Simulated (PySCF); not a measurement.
Intended: C₇H₇, charge +1, singlet, geometry from GFN2-xTB (a state made from the parent by changing its charge), PySCF with CCSD/STO-3G.

Here is a job for PySCF.
```python
from pyscf import gto, scf, cc

mol = gto.Mole()
mol.atom = '''
    C     2.29343534    0.49391118    0.32169268
    C     0.85748871    0.18805975    0.11299353
    C     0.49672912   -1.18720891   -0.05724573
    C    -0.80305290   -1.29931904   -0.21768404
    C    -1.89355458   -0.55593682   -0.27553294
    C    -1.48188375    0.78916309   -0.09897274
    C    -0.16015798    1.13244530    0.08566963
    H     2.61964282    0.14454779    1.30191924
    H     2.91753649    0.00670887   -0.42537173
    H     2.45931238    1.56716492    0.26787323
    H     1.24722224   -1.95776900   -0.03884145
    H    -2.92027566   -0.83484168   -0.42398510
    H    -2.26787000    1.53107843   -0.12032076
    H     0.09040782    2.17642333    0.21320428
'''
mol.basis = 'sto-3g'
mol.charge = 1
mol.verbose = 5
mol.spin = 2
mol.build()

mf = scf.UHF(mol)
mf.kernel()

mycc = cc.CCSD(mf)
mycc.kernel()
print('E(CCSD) = %.10f' % mycc.e_tot)
mf.analyze()
```

It wrote (shortened):

```
spin_pop of  7 H 1s        0.02413
spin_pop of  8 H 1s        0.01642
spin_pop of  9 H 1s        0.00523
spin_pop of  10 H 1s        0.02089
spin_pop of  11 H 1s       -0.00013
spin_pop of  12 H 1s       -0.01655
spin_pop of  13 H 1s        0.02351
 ** Mulliken Spin Density (per atom)  **
spin density of  0 C =     -0.04271
spin density of  1 C =      0.54719
spin density of  2 C =      0.06137
spin density of  3 C =      0.92713
spin density of  4 C =      0.39752
spin density of  5 C =      0.44088
spin density of  6 C =     -0.40489
spin density of  7 H =      0.02413
spin density of  8 H =      0.01642
spin density of  9 H =      0.00523
spin density of  10 H =      0.02089
spin density of  11 H =     -0.00013
spin density of  12 H =     -0.01655
spin density of  13 H =      0.02351
 ** Mulliken pop alpha/beta on meta-lowdin orthogonal AOs **
 ** Mulliken pop       alpha | beta **
In total            25.00000 | 23.00000
 ** Mulliken atomic charges   ( Nelec_alpha | Nelec_beta ) **
charge of  0C =     -0.11445  (     3.03587      3.07858 )
charge of  1C =      0.17758  (     3.18480      2.63762 )
charge of  2C =      0.07031  (     2.99553      2.93416 )
charge of  3C =      0.02711  (     3.45001      2.52288 )
charge of  4C =      0.14276  (     3.12738      2.72986 )
charge of  5C =      0.09175  (     3.17456      2.73368 )
charge of  6C =     -0.05188  (     2.82349      3.22838 )
charge of  7H =      0.08534  (     0.46940      0.44527 )
charge of  8H =      0.07994  (     0.46824      0.45182 )
charge of  9H =      0.07238  (     0.46643      0.46119 )
charge of  10H =      0.11156  (     0.45466      0.43377 )
charge of  11H =      0.12555  (     0.43716      0.43729 )
charge of  12H =      0.09545  (     0.44400      0.46055 )
charge of  13H =      0.08660  (     0.46846      0.44495 )

WARN: System has nonzero charge 1; the dipole moment is origin-dependent.
Location of origin: [0. 0. 0.]

Dipole moment(X, Y, Z, Debye): -1.52399, -0.29616, -0.16681
```

Q: Diagnose this run.

A: The spin was typed as 2, another state of the same parity. The run doesn't converge: `SCF not converged.`. Mend: spin=0.
```diff
 mol.charge = 1
-mol.spin = 2
 mol.build()
-mf = scf.UHF(mol)
+mf = scf.RHF(mol)
 mf.kernel()
```
The mended run converges to -266.05483 Eh.
